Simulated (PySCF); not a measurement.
## Electron correlation in Np⁷⁵⁺ (neptunium, charge +75)

[Ar], closed-shell 1S. All numbers are calculated (PySCF 2.14, scalar relativity by spin-free X2C-1e, in an uncontracted even-tempered set (16 s from 26 bohr⁻², ratio 2.5; 13 p from 34 bohr⁻², ratio 2.5; 4 d from 130 bohr⁻², ratio 2.7; 4 f from 200 bohr⁻², ratio 2.7)). Frozen: 1s2; 16 electrons correlated; the 18 highest virtual orbitals of each spin left out.

```
  level  correlation energy (mhartree)
   CCSD                        -769.61
    (T)                          -0.49
CCSD(T)                        -770.10
```

Diagnostics: T1 = 9.8e-05, D1 = 0.0002, largest double amplitude 0.010.

Cost of the coupled-cluster step: roughly 6 core-seconds, for 16 correlated electrons.

Iterations:

```
CC2 = 0
CCSD nocc = 8, nmo = 84
frozen orbitals [0, 85, 86, 87, 88, 89, 90, 91, 92, 93, 94, 95, 96, 97, 98, 99, 100, 101, 102]
max_cycle = 100
direct = 0
conv_tol = 1e-08
conv_tol_normt = 1e-06
diis_space = 8
diis_start_cycle = 0
Init t2, MP2 energy = -21851.055970429  E_corr(MP2) -0.762578377657065
Init E_corr(CCSD) = -0.76257837765707
cycle = 1  E_corr(CCSD) = -0.768887023602992  dE = -0.00630864595  norm(t1,t2) = 0.00171947
cycle = 2  E_corr(CCSD) = -0.769558682894072  dE = -0.000671659291  norm(t1,t2) = 0.000167155
cycle = 3  E_corr(CCSD) = -0.769615231027165  dE = -5.65481331e-05  norm(t1,t2) = 1.69645e-05
cycle = 4  E_corr(CCSD) = -0.769614747341149  dE = 4.83686016e-07  norm(t1,t2) = 2.58202e-07
cycle = 5  E_corr(CCSD) = -0.769614735921131  dE = 1.14200179e-08  norm(t1,t2) = 4.20453e-09
cycle = 6  E_corr(CCSD) = -0.769614732612044  dE = 3.30908723e-09  norm(t1,t2) = 2.00096e-09
CCSD converged
E(CCSD) = -21851.06300678393  E_corr = -0.7696147326120439
CCSD(T) correction = -0.000485136972916099
```

At this charge the one-electron X2C treatment keeps the bare 1/r₁₂, with no two-electron picture change or Breit term. The effect here is smaller than on the frozen 1s shell; and a scalar Hamiltonian misses the large spin-orbit splitting of the p shells.
